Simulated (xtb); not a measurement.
chlorotrifluoromethane (CClF3), singlet, from a rough starting geometry.

xtb was given this input:
```
$ xtb mol.xyz --gfn 2 --opt vtight --json

# file mol.xyz
5

F     -0.55585124    -0.65148381    -1.03944289
C     -0.09957537    -0.04435788     0.01817693
F     -0.53410212     1.15613252     0.04574067
F     -0.45996318    -0.66585725     1.12512748
Cl     1.70705623     0.00548027    -0.08957166
```

Question: What does this run give for the dipole moment, HOMO-LUMO gap, total energy at the end of the optimisation?

Answer: 
| Quantity | Result |
|---|---|
| dipole moment | 1.07 D |
| HOMO-LUMO gap | 7.15 eV |
| total energy at the end of the optimisation | -20.8814 Eh |
